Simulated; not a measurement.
One change: `[SiH3]C(Cl)Br` becomes `[SiH3]CC([SiH3])Cl`.

PBE0-D4/def2-TZVP geometries, multiplicity 1. Each molecule was computed in one conformer, which needn't be the lowest.

Scalar relativity is left out up to krypton.

```json
{"property": "HOMO–LUMO gap (ωB97M-V/def2-TZVPP) / eV", "`[SiH3]C(Cl)Br`": "11.29"}
{"property": "HOMO energy (B3LYP/def2-TZVPP) / eV", "`[SiH3]C(Cl)Br`": "-7.80"}
{"property": "HOMO energy (PBE/def2-TZVPP) / eV", "`[SiH3]C(Cl)Br`": "-6.75"}
{"property": "HOMO energy (ωB97M-V/def2-TZVPP) / eV", "`[SiH3]C(Cl)Br`": "-10.25"}
{"property": "size of the dipole moment (ωB97M-V/def2-TZVPP) / D", "`[SiH3]C(Cl)Br`": "1.49"}
{"property": "LUMO energy (B3LYP/def2-TZVPP) / eV", "`[SiH3]C(Cl)Br`": "-1.20"}
```

Q: What does the change do to each property? (Estimate.)

A: Computed: 
```
                                          property  `[SiH3]CC([SiH3])Cl`  shift
           HOMO–LUMO gap (ωB97M-V/def2-TZVPP) / eV                 11.91   0.62
               HOMO energy (B3LYP/def2-TZVPP) / eV                 -7.83  -0.03
                 HOMO energy (PBE/def2-TZVPP) / eV                 -6.75   0.00
             HOMO energy (ωB97M-V/def2-TZVPP) / eV                -10.30  -0.05
size of the dipole moment (ωB97M-V/def2-TZVPP) / D                  1.30  -0.19
               LUMO energy (B3LYP/def2-TZVPP) / eV                 -0.37   0.83
```

Dipoles are sizes alone; their direction can turn.

B3LYP here is the variant with VWN-RPA as its local correlation; programs differ in this.

Spin–orbit coupling is left out; it splits and shifts lone-pair levels of the heavy atoms by tenths of an eV.

Positive LUMOs are unbound, so they and the gaps depend on the basis.

Wall times of runs on species here (8 to 14 atoms): PBE0-D4/def2-TZVPP single point (2 runs), 1.8 to 2.6 s each on 2 to 4 threads, plus one NVIDIA H100 GPU for one of the runs; wB97M-V/def2-TZVPP single point (2 runs), 3.1 to 10 s each on 2 to 4 threads, plus one NVIDIA H100 GPU for one of the runs; PBE0-D4/def2-TZVP relaxation (2 runs), 17 to 20 s each on 2 to 4 threads, plus one NVIDIA H100 GPU for one of the runs. They ran on AMD EPYC 7R13 or Arm Neoverse V2. The hosts and some GPUs were shared with other jobs. The program was a development build.
